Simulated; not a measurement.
Input (RI-MP2/def2-QZVPPD):
A basis named .json is the Basis Set Exchange file of that set.

Input:
```yaml
crystal:
  periodic: [false, false, false]
  atoms:
    - {symbol: Ca, position_ang: [-0.00000000, -0.00000000, -0.58396168]}
    - {symbol: F, position_ang: [0.00000000, 0.00000000, 1.29769263]}
basis:
  gaussian:
    orbitals: def2-QZVPPD.json
    fitting: {mean_field: def2-universal-jkfit, correlation: def2-QZVPPD-RIFIT.json}
magnetization: {spin_polarized: true, initial_magnetization: 1}
correlation: {method: mp2, electrons: outside_noble_gas}
```

End of the output:

```
integrals: 0.05 GiB planned
237 factors; integrals over basis functions are off by at most 1.4e0 eV
356 factors; integrals over basis functions are off by at most 7.1e-1 eV
mean field: 0.23 GiB planned
mean field evaluation 1: about -21122.0026 eV, gradient 2.7e1 eV
mean field evaluation 2: about -21123.4582 eV, gradient 2.3e1 eV
mean field evaluation 4: about -21124.8668 eV, gradient 7.5e-1 eV
mean field evaluation 8: about -21124.8875 eV, gradient 1.9e-6 eV
mean field -21124.88751310 eV, -776.3252971434 hartree, gradient 1.9e-6 eV, S^2 0.750274; 0 other end points of the search recorded, 0 dependent functions left out
10 core orbitals not correlated, not the lowest: weight in the atoms' cores, before any rotation towards them, 0.777 or more for the frozen orbitals, at most 0.216 for the correlated occupied ones
reference -21124.88751310 eV, -776.3252971434 hartree; 5, 4 occupied and 121, 122 virtual orbitals, 356 factors
second order -8.29439237 eV of doubles, -0.00000000 eV of singles
Total energy: -21133.18190547 eV, -776.6301104407 hartree
```

This state (charge 0, doublet) is run at the relaxed geometry of the species with charge 1 and multiplicity 1.
